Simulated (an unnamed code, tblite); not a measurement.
Spin states of trans-Ni(CN)2(AsMe3)2 (C8H18As2N2Ni), formally d⁸, each relaxed with PBE-D4/def2-SVP in the unnamed code. Electronic energies in the gas phase.

The xTB rows come from tblite. The name describes the singlet; other states may take another shape.

Singlet geometry:

```xyz
31

Ni    0.008    0.000   -0.008
C     0.914    0.568    1.493
N     1.494    0.897    2.470
As   -0.643    2.100   -0.546
C    -0.183    2.633   -2.367
C    -2.583    2.319   -0.518
C     0.009    3.577    0.550
H    -0.602    3.632   -2.594
H    -0.601    1.868   -3.050
H     0.918    2.654   -2.473
H    -3.013    1.560   -1.199
H    -2.955    2.142    0.509
H    -2.862    3.339   -0.848
H    -0.275    3.387    1.602
H     1.114    3.593    0.497
H    -0.409    4.540    0.199
C    -0.913   -0.570   -1.499
N    -1.522   -0.898   -2.458
As    0.657   -2.099    0.535
C     0.056   -2.663    2.305
C     0.111   -3.565   -0.633
C     2.595   -2.301    0.662
H     0.463   -3.663    2.551
H    -1.050   -2.693    2.322
H     0.412   -1.907    3.031
H    -0.994   -3.574   -0.693
H     0.502   -3.369   -1.648
H     0.489   -4.532   -0.249
H     3.047   -2.106   -0.328
H     2.959   -1.547    1.385
H     2.855   -3.323    1.000
```

Triplet geometry (C2 within 0.1 Å):

Cartesian coordinates in Å:
```
Ni -0.003 0.001 0.000
C -1.608 0.926 0.411
N -2.527 1.589 0.752
As 0.893 1.908 -1.050
C 2.680 1.924 -1.863
C -0.261 2.273 -2.581
C 0.820 3.603 -0.069
H 2.829 2.844 -2.462
H 2.769 1.034 -2.516
H 3.450 1.867 -1.070
H -0.243 1.387 -3.244
H -1.290 2.411 -2.198
H 0.075 3.177 -3.125
H -0.197 3.688 0.361
H 1.562 3.591 0.752
H 1.021 4.457 -0.744
C -0.131 -1.045 -1.577
N -0.096 -1.772 -2.509
As -0.454 -1.876 1.347
C -2.258 -2.455 0.878
C 0.594 -3.498 1.020
C -0.546 -1.775 3.306
H -2.548 -3.357 1.450
H -2.269 -2.665 -0.209
H -2.952 -1.619 1.085
H 0.626 -3.651 -0.076
H 1.625 -3.359 1.397
H 0.130 -4.374 1.514
H 0.465 -1.590 3.716
H -1.206 -0.929 3.577
H -0.952 -2.716 3.727
```

Run but left out: HF/STO-3G (singlet: restricted singlet, unstable in another Hartree–Fock run and untested here).

Only these spin states were relaxed.

```
           level  triplet − singlet (kcal/mol)  lowest of these                                  remarks
        GFN1-xTB                          38.4          singlet                                        –
        GFN2-xTB                          36.5          singlet                                        –
 PBE-D4/def2-SVP                          35.6          singlet  restricted SCF unstable in HF (singlet)
PBE0-D4/def2-SVP                          25.0          singlet  restricted SCF unstable in HF (singlet)
```

```csv
state,donor atoms,mean metal–ligand distance (Å),range (Å),Mulliken spin on the metal (PBE0)
singlet,4,2.053,1.84–2.26,0
triplet,4,2.126,1.90–2.35,1.67
```

⟨S²⟩ at PBE0-D4/def2-TZVP: singlet 0.00 (pure 0.00).

The xTB methods have no spin-polarisation term.

Wall time of the runs with 31 atoms in the input: PBE-D4/def2-SVP single point in the unnamed code (2 runs), 12 to 25 s each on 4 threads; PBE0-D4/def2-SVP single point in the unnamed code (2 runs), 24 to 73 s each on 4 threads; PBE-D4/def2-SVP relaxation in the unnamed code (2 runs), 44 s to 7.4 min each on 4 threads. They ran on Arm Neoverse V1. The times give a sense of scale, and aren't a controlled comparison. The hosts were shared, and the unnamed code was a development build.
